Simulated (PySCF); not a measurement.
The PySCF input:
```python
from pyscf import gto, scf, dft

mol = gto.Mole()
mol.atom = '''
    Se    0.001365    0.001249    0.686465
    Cl    1.041334    1.259457   -0.690832
    Cl   -1.044063   -1.261955   -0.682097
'''
mol.basis = 'sto-3g'
mol.charge = 0
mol.spin = 0
mol.verbose = 4
mol.symmetry = True
mol.build()

mf = dft.RKS(mol)
mf.xc = 'pbe0'
mf.kernel()
mf.analyze()
```

Problem. What is the computed number of basis functions (PBE0/STO-3G (PySCF))?

Solution. 36

Problem. Estimate the nuclear repulsion energy that PBE0/STO-3G returns for this input.

Solution. 333.1576 Eh

Problem. What dipole moment does PBE0/STO-3G give?

Solution. 1.37 D

Problem. Give the total energy at the level PBE0/STO-3G.

Solution. -3284.7786 Eh

Problem. Give the HOMO-LUMO gap at the level PBE0/STO-3G.

Solution. 5.43 eV

Problem. What HOMO energy does PBE0/STO-3G give?

Solution. -5.31 eV
